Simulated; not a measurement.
Consider the ligand exchange at a Zn–C bond: `O[CH2][Zn][SH]` + H₂S → `[SH][Zn][SH]` + CH₃OH.

Calculated with an electronic-structure code (gas phase, PBE0-D4/def2-TZVP geometries, no zero-point term in ΔE). CCSD(T)/CBS is the MP2 limit (def2-TZVPP, def2-QZVPP) plus CCSD(T) − MP2 in def2-TZVPP, frozen cores. This one scheme is used for every species. Functionals use def2-TZVPP. Scalar relativity is left out up to krypton. One conformer a species, not always the lowest.

```tsv
level	ΔE (kJ/mol)
PBE0	-133.6
HF/def2-QZVPP	-159.6
```

**Question.** What does CCSD(T)/CBS give? (An estimate is asked.)

**Answer.** The program gave: -137.0 kJ/mol. The listed levels differ from it by 3.4, -22.6 kJ/mol.

Largest T1 diagnostic among the species: 0.014.

From PBE to PBE0 (25 % exact exchange), in def2-TZVPP and without D4, ΔE moves by −11.1 kJ/mol. In def2-TZVPP, CCSD(T) changes the Hartree–Fock value by +27.5 kJ/mol (the triples alone add +2.9 kJ/mol) and MP2 by +25.1 kJ/mol.

Wall-clock times of runs on species here (3 to 8 atoms): PBE0-D4/def2-TZVPP single point (4 runs), 0.25 to 5 s each on 2 to 4 threads; CCSD(T)/def2-QZVPP single point (2 runs), 8 to 87 s each on 2 threads. The processor was Arm Neoverse V1 (where recorded). Some hosts were shared, and the program was a development build.
